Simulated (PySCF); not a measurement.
gold atom (Au), doublet (core potentials on Au).

Input for PySCF:
```python
from pyscf import gto, scf, dft

mol = gto.M(
    atom='''
Au    0.00000000    0.00000000    0.00000000
''',
    basis='def2-sv(p)',
    ecp={'Au': 'def2-sv(p)'},
    spin=1,
    verbose=4,
)

mf = dft.UKS(mol)
mf.xc = 'pbe0'
mf.kernel()
mf.analyze()
```

### Question
What does this run give for the total energy and number of basis functions?

### Answer

```
Quantity                          Result
-------------------------  -------------
total energy               -3692.4968 eV
number of basis functions             25
```

These values belong to the state on which the SCF converged, which isn't shown to be the lowest.
